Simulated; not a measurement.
C2H4NO, SMILES `C[N+]C=O` (charge 1, multiplicity 3).

Cartesian coordinates (Å):
SMILES: C([N+]C)=O
```xyz
8

C      1.1089     0.1054     0.0769
N     -0.0733    -0.3371    -0.4994
C     -1.4691    -0.2000    -0.1922
O     -1.6677     0.4468     0.7905
H      1.1996    -0.2804     1.1078
H      1.9488    -0.2581    -0.5292
H      1.1268     1.2091     0.1137
H     -2.1739    -0.6857    -0.8679
```
Charge +1, spin multiplicity 3.

### Question
Give the natural occupations of the active orbitals, the CASSCF energy and the corrected energy for frozen-core SC-NEVPT2@CASSCF(6e,6o)/cc-pVTZ // B3LYP-D3(BJ)/def2-TZVP.

### Answer

```
Item                                              Value
-------------------  ----------------------------------
natural occupations  1.98, 1.92, 1.00, 1.00, 0.07, 0.02
CASSCF energy                              -207.1436 Ha
corrected energy                           -207.7460 Ha
```
